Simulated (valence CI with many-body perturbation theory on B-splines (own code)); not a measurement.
E1 line list for Es⁹²⁺

Computed by valence CI with perturbative core correlation (CI+MBPT): five valence electrons over a frozen Dirac-Fock core [He], a basis of 11 s, 11 p, 10 d, 8 f, 5 g, 2 h functions for each j, with the one-electron correlation potential Σ1 (screened to all orders), the two-electron term Σ2, the three-electron term Σ3, Breit, model QED; selected single and double excitations, second order for the rest, scaled by the run's own slope (own B-spline code, finite nucleus).

No measured spectrum was set against this ion. As an estimate, large intervals hold to a few tenths of a per cent, small ones and those within an open d or f shell to about a per cent. Among the levels kept, up to 7900 cm⁻¹ of a level comes from second order outside the variational space, and about a tenth of that is noise between levels of different J, which matters for small intervals.

Lines 151 to 200 of 600 in falling wavelength, among levels below 229930 × 10³ cm⁻¹, chosen from the strongest by gf and those to the six lowest levels. Wavelengths and rates use the calculated energies. Electric multipoles are in the length gauge, E1 and E2 with the static RPA response of the core. Weak lines are less certain than strong ones. Lines between different terms over intervals too small for the method are left out, as are lines whose strength nearly cancels. Where a level lies close to another of its J and parity, the split of strength between their lines is uncertain.

Levels are named by their leading jj configuration (3d3/2^4 stands for four electrons in 3d with j = 3/2), which in mixed levels can hold well under half, so a name can repeat and another be missing. Letters in brackets count levels of one name in rising energy.

```tsv
λ vac (nm)	Upper	Lower	A (s⁻¹)	S (a.u.)
0.6670	(2s^2 2p1/2 2p3/2 3d3/2) J=5/2 [b]	(2s^2 2p1/2 2p3/2 3p1/2) J=5/2	7.08e+12	6.22e-03
0.6660	(2s^2 2p1/2 2p3/2 3p3/2) J=1/2 [a]	(2s^2 2p1/2 2p3/2 3s) J=3/2 [a]	4.60e+12	1.34e-03
0.6649	(2s 2p1/2^2 2p3/2 3p3/2) J=1/2 [a]	(2s 2p1/2^2 2p3/2 3s) J=3/2 [a]	2.67e+13	7.74e-03
0.6646	(2s^2 2p1/2 2p3/2 3d3/2) J=3/2 [b]	(2s^2 2p1/2 2p3/2 3p1/2) J=5/2	4.86e+12	2.82e-03
0.6645	(2s^2 2p1/2 2p3/2 3p3/2) J=3/2 [a]	(2s^2 2p1/2 2p3/2 3s) J=3/2 [a]	3.09e+12	1.79e-03
0.6644	(2s^2 2p1/2 2p3/2 3d5/2) J=5/2 [b]	(2s 2p1/2^2 2p3/2 3s) J=3/2 [a]	2.22e+12	1.93e-03
0.6637	(2s^2 2p1/2 2p3/2 3d3/2) J=5/2 [b]	(2s^2 2p1/2 2p3/2 3p1/2) J=3/2 [a]	1.90e+12	1.64e-03
0.6633	(2s 2p1/2^2 2p3/2 3p3/2) J=3/2 [b]	(2s 2p1/2^2 2p3/2 3s) J=3/2 [b]	1.48e+13	8.52e-03
0.6624	(2s 2p1/2^2 2p3/2 3p3/2) J=3/2 [a]	(2s 2p1/2^2 2p3/2 3s) J=5/2	5.64e+12	3.24e-03
0.6619	(2s^2 2p1/2^2 3p3/2) J=3/2	(2s^2 2p1/2^2 3s) J=1/2	3.38e+13	1.94e-02
0.6614	(2s^2 2p1/2 2p3/2 3d3/2) J=3/2 [b]	(2s^2 2p1/2 2p3/2 3p1/2) J=3/2 [a]	4.18e+12	2.39e-03
0.6599	(2s^2 2p1/2 2p3/2 3p3/2) J=3/2 [b]	(2s^2 2p1/2 2p3/2 3s) J=3/2 [b]	8.06e+12	4.57e-03
0.6599	(2s^2 2p1/2 2p3/2 3d5/2) J=7/2 [a]	(2s 2p1/2^2 2p3/2 3s) J=5/2	1.03e+13	1.17e-02
0.6588	(2s^2 2p1/2^2 4d5/2) J=5/2	(2s 2p1/2^2 2p3/2 3s) J=3/2 [a]	1.23e+12	1.04e-03
0.6582	(2s^2 2p1/2^2 6d3/2) J=3/2	(2s^2 2p1/2^2 5p1/2) J=1/2	1.36e+13	7.63e-03
0.6574	(2s^2 2p1/2 2p3/2 3p3/2) J=5/2 [b]	(2s^2 2p1/2 2p3/2 3s) J=3/2 [b]	1.69e+13	1.42e-02
0.6571	(2s 2p1/2^2 2p3/2 3p3/2) J=3/2 [b]	(2s 2p1/2^2 2p3/2 3s) J=1/2	1.88e+13	1.05e-02
0.6558	(2s^2 2p1/2 2p3/2 3d3/2) J=1/2 [b]	(2s^2 2p1/2 2p3/2 3p1/2) J=3/2 [a]	7.24e+12	2.02e-03
0.6557	(2s^2 2p1/2 2p3/2 3p3/2) J=3/2 [b]	(2s^2 2p1/2 2p3/2 3s) J=5/2	2.99e+12	1.67e-03
0.6554	(2s^2 2p1/2 2p3/2 3p3/2) J=3/2 [b]	(2s^2 2p1/2 2p3/2 3s) J=1/2	1.16e+13	6.45e-03
0.6549	(2s^2 2p1/2 2p3/2 3d5/2) J=5/2 [a]	(2s 2p1/2^2 2p3/2 3s) J=5/2	1.13e+12	9.40e-04
0.6542	(2s 2p1/2^2 2p3/2 3p3/2) J=1/2 [b]	(2s 2p1/2^2 2p3/2 3s) J=1/2	2.70e+13	7.47e-03
0.6541	(2s 2p1/2^2 2p3/2 3p3/2) J=5/2 [a]	(2s 2p1/2^2 2p3/2 3s) J=5/2	1.18e+13	9.80e-03
0.6532	(2s^2 2p1/2 2p3/2 3p3/2) J=5/2 [b]	(2s^2 2p1/2 2p3/2 3s) J=5/2	1.74e+13	1.44e-02
0.6510	(2s^2 2p1/2^2 6p3/2) J=3/2	(2s^2 2p1/2^2 5s) J=1/2	5.49e+12	2.99e-03
0.6503	(2s^2 2p1/2 2p3/2 3p3/2) J=3/2 [b]	(2s^2 2p1/2 2p3/2 3s) J=3/2 [a]	1.28e+13	6.96e-03
0.6483	(2s^2 2p1/2 2p3/2 3d5/2) J=5/2 [b]	(2s 2p1/2^2 2p3/2 3s) J=5/2	3.99e+12	3.22e-03
0.6441	(2s^2 2p1/2 2p3/2 3p3/2) J=1/2 [b]	(2s^2 2p1/2 2p3/2 3s) J=3/2 [b]	2.77e+13	7.31e-03
0.6429	(2s^2 2p1/2^2 4d5/2) J=5/2	(2s 2p1/2^2 2p3/2 3s) J=5/2	1.76e+12	1.38e-03
0.6398	(2s^2 2p1/2 2p3/2 3p3/2) J=1/2 [b]	(2s^2 2p1/2 2p3/2 3s) J=1/2	9.72e+12	2.51e-03
0.6325	(2s 2p1/2^2 2p3/2 3p3/2) J=5/2 [b]	(2s 2p1/2^2 2p3/2 3s) J=3/2 [a]	3.68e+12	2.76e-03
0.6210	(2s 2p1/2^2 2p3/2 3p3/2) J=1/2 [b]	(2s 2p1/2^2 2p3/2 3s) J=3/2 [a]	5.93e+12	1.40e-03
0.5148	(2s^2 2p1/2^2 5p1/2) J=1/2	(2s^2 2p1/2^2 4d3/2) J=3/2	4.73e+13	6.37e-03
0.5116	(2s^2 2p1/2^2 5s) J=1/2	(2s^2 2p1/2^2 4p3/2) J=3/2	9.08e+13	1.20e-02
0.4906	(2s^2 2p1/2^2 5g7/2) J=7/2	(2s 2p1/2^2 2p3/2 3d3/2) J=5/2 [b]	4.39e+12	2.05e-03
0.4789	(2s^2 2p1/2^2 5p3/2) J=3/2	(2s^2 2p1/2^2 4d5/2) J=5/2	1.41e+13	3.05e-03
0.4770	(2s^2 2p1/2^2 5d3/2) J=3/2	(2s^2 2p1/2^2 4f5/2) J=5/2	6.45e+12	1.38e-03
0.4760	(2s^2 2p1/2^2 5p3/2) J=3/2	(2s^2 2p1/2 2p3/2 3d5/2) J=5/2 [b]	7.26e+12	1.54e-03
0.4756	(2s^2 2p1/2^2 5d5/2) J=5/2	(2s^2 2p1/2^2 4f7/2) J=7/2	2.97e+12	9.47e-04
0.4666	(2s^2 2p1/2^2 5g7/2) J=7/2	(2s^2 2p1/2^2 4f7/2) J=7/2	6.70e+12	2.69e-03
0.4653	(2s^2 2p1/2^2 5g7/2) J=7/2	(2s 2p1/2^2 2p3/2 3d3/2) J=7/2	4.42e+12	1.76e-03
0.4627	(2s^2 2p1/2^2 5g9/2) J=9/2	(2s^2 2p1/2^2 4f7/2) J=7/2	1.91e+14	9.33e-02
0.4614	(2s^2 2p1/2^2 5g9/2) J=9/2	(2s 2p1/2^2 2p3/2 3d3/2) J=7/2	1.26e+14	6.10e-02
0.4576	(2s^2 2p1/2^2 5f5/2) J=5/2	(2s^2 2p1/2^2 4d5/2) J=5/2	8.59e+12	2.44e-03
0.4550	(2s^2 2p1/2^2 5f5/2) J=5/2	(2s^2 2p1/2 2p3/2 3d5/2) J=5/2 [b]	4.50e+12	1.25e-03
0.4531	(2s^2 2p1/2^2 5g7/2) J=7/2	(2s^2 2p1/2^2 4f5/2) J=5/2	3.10e+14	1.14e-01
0.4513	(2s^2 2p1/2^2 5f7/2) J=7/2	(2s^2 2p1/2^2 4d5/2) J=5/2	1.26e+14	4.56e-02
0.4487	(2s^2 2p1/2^2 5f7/2) J=7/2	(2s^2 2p1/2 2p3/2 3d5/2) J=5/2 [b]	6.65e+13	2.37e-02
0.4377	(2s^2 2p1/2^2 5d3/2) J=3/2	(2s^2 2p1/2^2 4p3/2) J=3/2	2.00e+13	3.31e-03
0.4302	(2s^2 2p1/2^2 5f5/2) J=5/2	(2s^2 2p1/2^2 4d3/2) J=3/2	1.81e+14	4.28e-02
```

Timing: a run of the calculation behind this needed 73 s of wall time on one thread of AMD EPYC 9B45 (Zen 5). The host was shared with other jobs, which can slow a run.
